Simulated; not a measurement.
All-electron atom: Bk76+ in [Ar] 3d3 (the NIST ground configuration).

Method: scalar-relativistic Kohn-Sham, LDA (Slater exchange, VWN5 correlation), spin-polarised, spherical densities, finite nucleus; open shells are filled with parallel spins first (spin-orbit coupling, left out, can overturn this in heavy ions); Fermi nuclear charge, rms radius 5.82 fm (estimated from 0.836 A^(1/3) + 0.57 fm); computed with a radial shooting solver on a logarithmic mesh with Libxc functionals.

Energy parts (eV):
| part | energy |
|---|---|
| total | -686040.40 |
| kinetic | 857069.22 |
| electron-nucleus | -1605996.45 |
| Hartree | 70081.47 |
| exchange-correlation | -7194.64 |

Orbitals (lengths in bohr, moments of r in powers of bohr):
| orbital | occ. | eigenvalue (eV) | <r> | <r^2> |
|---|---|---|---|---|
| 1s up | 1 | -138347.4 | 0.01261 | 0.0002249 |
| 1s down | 1 | -138346.7 | 0.01261 | 0.0002249 |
| 2s up | 1 | -31430.55 | 0.05260 | 0.003299 |
| 2s down | 1 | -31409.68 | 0.05258 | 0.003296 |
| 2p up | 3 | -26787.57 | 0.04964 | 0.003020 |
| 2p down | 3 | -26768.97 | 0.04961 | 0.003016 |
| 3s up | 1 | -12069.80 | 0.1307 | 0.01955 |
| 3s down | 1 | -12043.01 | 0.1308 | 0.01959 |
| 3p up | 3 | -10754.90 | 0.1339 | 0.02077 |
| 3p down | 3 | -10729.22 | 0.1340 | 0.02081 |
| 3d up | 3 | -9855.618 | 0.1202 | 0.01669 |
| 3d down | 0 | -9823.922 | 0.1204 | 0.01674 |
| 4s up | 0 | -6241.610 | 0.2497 | 0.07030 |
| 4s down | 0 | -6231.608 | 0.2500 | 0.07047 |
| 4p up | 0 | -5723.814 | 0.2594 | 0.07640 |
| 4p down | 0 | -5714.448 | 0.2597 | 0.07661 |

The highest occupied level is 3d up at -9855.6 eV. The spin density at the nucleus is -342.7 e/bohr^3 (1s -77.0, 2s -786.1, 3s 520.3).

Run time: the run behind this took 0.14 s of wall time on one thread (processor not recorded).
